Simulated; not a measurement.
Calculated with an electronic-structure code (gas phase, PBE0-D4/def2-TZVP geometries, no zero-point term in ΔE). CBS: MP2 limit from def2 TZ/QZ plus the TZ coupled-cluster correction, frozen cores. This one scheme is used for every species. Each species was taken in one conformer, which may not be the lowest.

Consider the cleavage of the B–Si bond: `N[SiH2]B(F)F` + `CCO` → `CCOB(F)F` + `N[SiH3]`.

`N[SiH2]B(F)F`:

```xyz
9

N     0.472   -1.575   -0.169
Si   -0.498   -0.265    0.383
B     0.060    1.607   -0.213
F    -0.612    2.684    0.160
F     1.106    1.827   -0.993
H     1.402   -1.692    0.201
H     0.448   -1.832   -1.143
H    -1.890   -0.480   -0.097
H    -0.488   -0.272    1.871
```

`CCO`:

Cartesian coordinates in Å:
```
C 0.004 -0.534 0.741
C 0.377 0.241 -0.504
O -0.744 0.596 -1.287
H 0.898 -0.834 1.294
H -0.559 -1.432 0.480
H -0.612 0.072 1.412
H 1.006 -0.369 -1.156
H 0.962 1.132 -0.234
H -1.333 1.128 -0.745
```

`CCOB(F)F`:

Z-matrix (Å, degrees):
```
C
C 1 1.509
H 1 1.091 2 110.7
H 1 1.092 2 111.0 3 -120.6
H 1 1.092 2 110.0 3 119.8
O 2 1.426 1 110.9 3 56.6
H 2 1.093 1 110.9 3 179.0
H 2 1.092 1 110.9 3 -60.8
B 6 1.338 2 121.9 1 93.1
F 9 1.329 6 122.9 2 1.4
F 9 1.321 6 119.5 2 -178.7
```

`N[SiH3]`:

Z-matrix (Å, degrees):
```
Si
N 1 1.720
H 1 1.486 2 107.9
H 1 1.494 2 116.0 3 -120.3
H 1 1.486 2 107.9 3 119.4
H 2 1.007 1 119.6 3 -168.6
H 2 1.007 1 119.6 3 49.2
```

| species | CCSD(T)/CBS(def2) energy (Eh) |
| --- | --- |
| `N[SiH2]B(F)F` | -570.70466 |
| `CCO` | -154.88256 |
| `CCOB(F)F` | -378.84373 |
| `N[SiH3]` | -346.80422 |

(1) Work out ΔE.

Largest T1 diagnostic among the species: 0.013.

## Answers

(1) ΔE = (-378.84373) + (-346.80422) − (-570.70466) − (-154.88256) = -0.06073 Eh = -159.4 kJ/mol.

From r2SCAN to r2SCAN0 (25 % exact exchange), in def2-TZVPP and without D4, ΔE moves by −4.4 kJ/mol. Leaving LDA and LC-ωPBE aside and taking each functional with its dispersion term where it has one, the values, not all of them listed here, spread over 27.9 kJ/mol, from BHLYP-D4 to revPBE-D4. LDA lies −12.9 kJ/mol from PBE without D4.

Wall times of runs on species here (7 to 11 atoms): LC-wPBE/def2-TZVPP single point (3 runs), 0.7 to 4.2 s each; revPBE-D4/def2-TZVPP single point (4 runs), 0.55 to 3.1 s each; PBE0-D4/def2-TZVPP single point (4 runs), 0.6 to 4.5 s each; BHLYP-D4/def2-TZVPP single point (4 runs), 0.7 to 5.5 s each; CCSD(T)/def2-TZVPP single point (4 runs), 3.6 s to 6.7 min each; PBE0-D4/def2-TZVP vibrational analysis (4 runs), 15 s to 4.2 min each. They ran on 2 to 4 threads of various AMD EPYC and Arm Neoverse processors (where recorded). Some hosts were shared, and the program was a development build.
